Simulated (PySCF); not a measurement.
Compound: C6H9S2 (charge +1).
Cartesian coordinates in Å at the GFN2-xTB level; atoms count from 1:
```
atom  x, y, z in Å
C1    -1.6066   -0.9345   -0.9093
C2    -1.0580    0.3275   -0.2298
C3    -1.6395    0.4784    1.1805
C4     0.4285    0.2561   -0.1633
S5     1.2283   -0.9280    0.7514
C6     2.8139   -0.3988    0.3494
C7     2.9042    0.6637   -0.4680
S8     1.4173    1.3473   -0.9990
H9    -1.3727   -1.8205   -0.3239
H10   -1.1970   -1.0511   -1.9095
H11   -2.6862   -0.8531   -0.9920
H12   -1.3335    1.2014   -0.8285
H13   -1.2406    1.3595    1.6765
H14   -2.7178    0.5859    1.1124
H15   -1.4198   -0.3987    1.7843
H16    3.6500   -0.9334    0.7654
H17    3.8226    1.1102   -0.8065
```

Computed geometry: GFN2-xTB, gas phase.

Take the most abundant isotopes and a rigid rotor. The values belong to one conformer with, in the numbering `[CH3:1][CH:2]([CH3:3])[c+:4]1[s:5][cH:6][cH:7][s:8]1`, C1–C2–C4–S5 -64°.

Problem. What are A, B and C (MHz)?

Solution. Ia = 206.27, Ib = 426.85, Ic = 525.32 u·Å²; 505379 MHz·u·Å²/I gives A = 2450, B = 1184, C = 962.0 MHz.

Problem. Classify the top.

Solution. An asymmetric top. Ray's parameter κ = (2B − A − C)/(A − C) = -0.702; −1 is the prolate and +1 the oblate limit.

Problem. Is it planar, by Δ = Ic − Ia − Ib?

Solution. Not planar: Δ = Ic − Ia − Ib = -107.80 u·Å². For a rigid frame Δ = −2 Σ m c², so Σ m c² = 53.90 u·Å² lies off the ab plane: 15.87 from hydrogen and 38.03 from heavier atoms. The atom farthest from that plane is 2.17 Å away.

Problem. Give the other two planar moments, Paa and Pbb, and the rms extents of the mass along the axes.

Solution. Paa = Σ m a² = (Ib + Ic − Ia)/2 = 372.95 and Pbb = Σ m b² = (Ia + Ic − Ib)/2 = 152.37 u·Å². With the mass M = 145.01 u, the rms extents √(P/M) along a, b and c are 1.60, 1.03, 0.61 Å.

No frequency check. No vibrational averaging or centrifugal distortion is included, and the geometry carries the error of its method.

The TDDFT wB97X-D/def2-SVPD run behind this (17 atoms in its input) took 72 s of wall time on one thread (processor not recorded).
